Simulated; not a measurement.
The numbers below are computed, except where a source is named.
Initial-state core-level shifts of the curium ion Cm+ when its valence configuration changes from [Rn] 5f7 7s2. Level of theory: scalar-relativistic Kohn-Sham, BLYP, spin-polarised, spherical densities, finite nucleus; open shells are filled with parallel spins first (spin-orbit coupling, left out, can overturn this in heavy ions); Fermi nuclear charge, rms radius 5.8153 fm (a radial shooting solver on a logarithmic mesh with Libxc functionals). Shifts are changes of the shell-averaged eigenvalues in eV (positive: less bound); the change of the density at the nucleus, which sets a Mossbauer isomer shift, is in e/bohr^3, on a base of 9.655e+06.

\begin{tabular}{lrrrrr}
valence & 2s & 3s & 4d & 6s & density at nucleus \\ \hline
5f8 7s1 & +6.114 & +6.370 & +6.333 & +4.747 & -402.6 \\
5f9 & +10.757 & +11.201 & +11.159 & +8.545 & -711.7 \\
5f7 7p2 & -2.853 & -2.844 & -2.849 & -2.831 & -533.0 \\
5f5 6d2 7s2 & -11.500 & -12.316 & -12.082 & -7.038 & +373.4 \\
5f7 6d1 7s1 & +1.509 & +1.472 & +1.473 & +1.611 & -274.4 \\
5f6.5 7s2 7p0.5 & -4.347 & -4.508 & -4.462 & -3.364 & +128.5 \\
5f5.5 6d1 7s2 7p0.5 & -10.165 & -10.737 & -10.572 & -6.913 & +318.8 \\
5f7 7s1 7p1 & -1.402 & -1.401 & -1.403 & -1.369 & -246.7 \\
5f6 6d2 7s1 & -3.913 & -4.325 & -4.232 & -1.818 & -118.5 \\
\end{tabular}

Time and hardware: 10 timed runs behind this needed 0.38 to 0.4 s of wall time each (median 0.39 s), on one thread (processor not recorded).
